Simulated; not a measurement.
Reaction (redistribution): `[SiH3][O][Sc]([Cl])[Cl]` + `CB(Cl)O[SiH3]` → `[SiH3][O][Sc]([Cl])[O][SiH3]` + `CB(Cl)Cl`

Computed with an electronic-structure code on PBE0-D4/def2-TZVP structures; ΔE is electronic, products minus reactants. CBS: MP2 limit from def2 TZ/QZ plus the TZ coupled-cluster correction, frozen cores. Functionals use def2-TZVPP. For Sc outer-core shells are correlated without core-valence functions, which leaves a few kJ/mol of doubt a bond. Scalar relativity is left out up to krypton. One conformer a species, not always the lowest.

`[SiH3][O][Sc]([Cl])[Cl]`:

```xyz
8

Si   -0.043    1.492    0.580
O    -0.008   -0.039   -0.014
Sc    0.047   -1.760   -0.685
Cl    1.694   -2.299   -2.184
Cl   -1.532   -3.262    0.025
H     1.155    1.719    1.429
H    -0.042    2.462   -0.546
H    -1.269    1.687    1.396
```

`CB(Cl)O[SiH3]`:

Z-matrix (Å, degrees):
```
C
B 1 1.557
H 1 1.094 2 110.4
H 1 1.094 2 110.3 3 116.7
H 1 1.091 2 112.1 3 -121.7
Cl 2 1.791 1 119.0 3 -58.1
O 2 1.343 1 122.9 3 122.0
Si 7 1.665 2 132.3 1 179.9
H 8 1.481 7 105.6 2 -179.9
H 8 1.482 7 110.1 2 61.1
H 8 1.482 7 110.1 2 -61.0
```

`[SiH3][O][Sc]([Cl])[O][SiH3]`:

Cartesian coordinates in Å:
```
Si 1.680 2.210 -1.153
O 1.390 0.736 -0.506
Sc 0.967 -0.925 0.241
Cl 2.607 -2.503 0.648
O -0.825 -1.270 0.646
Si -2.410 -1.508 0.971
H 3.001 2.222 -1.834
H 1.678 3.240 -0.081
H 0.624 2.546 -2.146
H -2.563 -2.299 2.222
H -3.050 -2.246 -0.150
H -3.100 -0.202 1.142
```

`CB(Cl)Cl`:

```xyz
7

C     0.485   -0.523   -0.255
B    -0.471    0.581    0.270
Cl   -1.343    1.625   -0.832
Cl   -0.756    0.793    1.984
H    -0.108   -1.435   -0.403
H     0.922   -0.271   -1.222
H     1.271   -0.770    0.459
```

```csv
level,ΔE (kJ/mol),difference from CCSD(T)/CBS
BLYP-D4,67.2,0.7
ωB97M-V,71.6,5.1
B2PLYP,68.3,1.8
PBE,63.3,-3.2
revPBE,60.9,-5.6
BLYP,65.2,-1.3
r2SCAN,70.8,4.3
PBE0,68.8,2.3
r2SCAN0,73.9,7.4
CCSD(T)/def2-SVP,57.2,-9.3
HF/def2-TZVPP,84.6,18.1
SCS-MP2/def2-TZVPP,64.5,-2.0
CCSD/def2-TZVPP,68.9,2.4
CCSD(T)/def2-TZVPP,67.4,0.9
MP2/def2-QZVPP,63.5,-3.0
SCS-MP2/def2-QZVPP,64.3,-2.2
CCSD(T)/CBS,66.5,0
```

Largest T1 diagnostic among the species: 0.014.

In def2-TZVPP, CCSD(T) changes the Hartree–Fock value by −17.2 kJ/mol (the triples alone add −1.5 kJ/mol) and MP2 changes it by −20.7 kJ/mol. From r2SCAN to r2SCAN0 (25 % exact exchange), in def2-TZVPP and without D4, ΔE moves by +3.1 kJ/mol. Leaving LDA and LC-ωPBE aside and taking each functional with its dispersion term where it has one, the values, not all of them listed here, spread over 14.4 kJ/mol, from revPBE-D4 to BHLYP-D4. LDA lies +5.0 kJ/mol from PBE without D4.

CCSD(T)/CBS has its own doubt, a few kJ/mol and more with outer-core shells, so smaller differences from it don't rank the levels.

Wall-clock times of runs on species here (7 to 12 atoms): revPBE-D4/def2-TZVPP single point (4 runs), 1.1 to 24 s each on 2 to 4 threads, plus one NVIDIA H100 GPU for one of the runs; PBE0-D4/def2-TZVPP single point (4 runs), 1.6 to 26 s each on 2 to 4 threads, plus one NVIDIA H100 GPU for one of the runs; wB97M-V/def2-TZVPP single point (4 runs), 6.5 to 29 s each on 2 to 4 threads, plus one NVIDIA H100 GPU for one of the runs; PBE0-D4/def2-TZVP vibrational analysis (4 runs), 52 s to 4.3 min each on 2 to 4 threads, plus one NVIDIA H100 GPU for one of the runs. The processor was Arm Neoverse V1 (where recorded). Some hosts and some GPUs were shared, and the program was a development build.
